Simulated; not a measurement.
Values are calculated unless marked as measured or tabulated.
Species: Ds0.75+. Configuration: [Rn] 5f14 7s(up 0.5, down 0.5) 6d(up 4.25, down 4) (fractional occupations, a model configuration). Code: a radial shooting solver on a logarithmic mesh with Libxc functionals. Model: scalar-relativistic Kohn-Sham, PBE, spin-polarised, spherical densities, point nucleus.

Radial electron density D(r) = 4 pi r^2 rho(r):

```
   r/bohr * D(r) (the largest magnitude, 228, reaches the edge; | marks zero)
 0.001847 |                         *
  0.00215 |                            *
 0.002523 |                               *
 0.002937 |                                  *
 0.003419 |                                     *
 0.004012 |                                       *
 0.004671 |                                        *
 0.005482 |                                         *
 0.006381 |                                        *
 0.007429 |                                       *
 0.008718 |                                     *
  0.01015 |                                   *
  0.01191 |                                  *
  0.01387 |                                  *
  0.01614 |                                    *
  0.01894 |                                        *
  0.02205 |                                              *
  0.02588 |                                                   *
  0.03013 |                                                      *
  0.03535 |                                                     *
  0.04116 |                                                  *
  0.04791 |                                             *
  0.05623 |                                           *
  0.06546 |                                             *
  0.07681 |                                                  *
  0.08942 |                                                      *
   0.1041 |                                                    *
   0.1222 |                                             *
   0.1422 |                                      *
   0.1669 |                                    *
   0.1943 |                                        *
    0.228 |                                         *
   0.2654 |                                    *
    0.309 |                          *
   0.3626 |                  *
   0.4222 |                *
   0.4954 |                *
   0.5767 |               *
   0.6714 |            *
   0.7879 |         *
   0.9173 |      *
    1.076 |    *
    1.253 |   *
    1.459 |  *
    1.712 | *
    1.993 |*
    2.339 |*
    2.723 *
    3.195 *
     3.72 *
     4.33 *
    5.082 *
    5.916 *
    6.942 *
    8.082 *
```

D(r) has 5 maxima, at r = 0.00544, 0.0319, 0.0931, 0.219, 0.503 bohr, and minima at 0.0126, 0.0567, 0.159, 0.422 bohr, inside which lie 1.78, 10.51, 30.32, 62.97 electrons.

The run behind this took 0.46 s on one thread (processor not recorded).
